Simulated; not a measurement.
The numbers below are computed, except where a source is named.
Q: All-electron atom: Rn50+ in [Kr] (the NIST ground configuration). Code: a radial shooting solver on a logarithmic mesh with Libxc functionals. Model: Dirac Kohn-Sham, relativistic LDA (MacDonald-Vosko exchange, VWN5 correlation), spin-unpolarised, spherical densities, finite nucleus; Fermi nuclear charge, rms radius 5.6915 fm. Some entries of the table are withheld. Estimate them.

| orbital | occ. | eigenvalue (eV) | r(max) (bohr) | <r^2> (bohr^2) |
|---|---|---|---|---|
| 1s1/2 | 2 | -100246.0 | 0.009179 | 0.0003185 |
| 2s1/2 | 2 | -20406.35 | 0.05390 | 0.004729 |
| 2p1/2 | 2 | -19757.34 | 0.03907 | (1) |
| 2p3/2 | 4 | -17043.75 | 0.04720 | (2) |
| 3s1/2 | 2 | -6884.485 | 0.1506 | 0.02977 |
| 3p1/2 | 2 | -6595.358 | 0.1398 | (3) |
| 3p3/2 | 4 | -5959.832 | 0.1557 | (4) |
| 3d3/2 | 4 | -5499.096 | 0.1199 | 0.02440 |
| 3d5/2 | 6 | -5363.593 | 0.1242 | 0.02592 |
| 4s1/2 | 2 | (5) | 0.3193 | 0.1176 |
| 4p1/2 | 2 | -3122.044 | 0.3135 | (6) |
| 4p3/2 | 4 | -2911.003 | 0.3386 | (7) |
| 4d3/2 | 0 | (8) | 0.3201 | 0.1227 |
| 4d5/2 | 0 | (9) | 0.3269 | 0.1274 |
| 5s1/2 | 0 | (10) | 0.5664 | 0.3353 |

A: 
(1) 2p1/2 <r^2> (bohr^2): 0.003299
(2) 2p3/2 <r^2> (bohr^2): 0.004463
(3) 3p1/2 <r^2> (bohr^2): 0.02681
(4) 3p3/2 <r^2> (bohr^2): 0.03253
(5) 4s1/2 eigenvalue (eV): -3249.557
(6) 4p1/2 <r^2> (bohr^2): 0.1148
(7) 4p3/2 <r^2> (bohr^2): 0.1320
(8) 4d3/2 eigenvalue (eV): -2712.886
(9) 4d5/2 eigenvalue (eV): -2667.955
(10) 5s1/2 eigenvalue (eV): -1883.499

The calculation behind this took 0.1 s of wall time on one thread (processor not recorded).
